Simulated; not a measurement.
Results of a calculation; reference values are marked as such.
All-electron atom: Ra in [Hg] 6p5.75 7s2 6d0.25 (fractional occupations, a model configuration). Code: a radial shooting solver on a logarithmic mesh with Libxc functionals. Model: scalar-relativistic Kohn-Sham, BP86, spin-unpolarised, spherical densities, finite nucleus; Fermi nuclear charge, rms radius 5.7211 fm.

Unscreened Slater integrals over Kohn-Sham orbitals (cm^-1). Empty in this configuration: 7p.

\begin{tabular}{lr}
integral & value \\ \hline
F0(6d,6d) & 49230 \\
F2(6d,6d) & 24637 \\
F4(6d,6d) & 15885 \\
F0(6d,7s) & 45207 \\
G2(6d,7s) & 19660 \\
F0(6d,6p) & 61614 \\
F2(6d,6p) & 24903 \\
G1(6d,6p) & 24243 \\
G3(6d,6p) & 15011 \\
F0(6d,6s) & 63590 \\
G2(6d,6s) & 10391 \\
F0(6d,7p) & 35283 \\
F2(6d,7p) & 14554 \\
G1(6d,7p) & 12456 \\
G3(6d,7p) & 8429.0 \\
F0(7s,7s) & 42772 \\
F0(7s,6p) & 52750 \\
G1(7s,6p) & 5078.7 \\
F0(7s,6s) & 53932 \\
G0(7s,6s) & 2033.3 \\
F0(7s,7p) & 34439 \\
G1(7s,7p) & 18579 \\
F0(6p,6p) & 94806 \\
F2(6p,6p) & 51613 \\
F0(6p,6s) & 104120 \\
G1(6p,6s) & 64681 \\
F0(6p,7p) & 38347 \\
F2(6p,7p) & 7818.1 \\
G0(6p,7p) & 1326.1 \\
G2(6p,7p) & 1797.1 \\
F0(6s,6s) & 118170 \\
F0(6s,7p) & 38899 \\
G1(6s,7p) & 2359.6 \\
F0(7p,7p) & 30081 \\
F2(7p,7p) & 16323 \\
\end{tabular}

Derived for the open shells (J is the average intra-shell exchange parameter used in DFT+U). 6p: J = F2/5 = 10320 cm^-1. 6d: Racah B = F2/49 - 5 F4/441 = 322.7 cm^-1, C = 35 F4/441 = 1261 cm^-1, C/B = 3.91, F4/F2 = 0.645, J = (F2 + F4)/14 = 2894 cm^-1.

The run behind this took 0.18 s of wall time on one thread (processor not recorded).
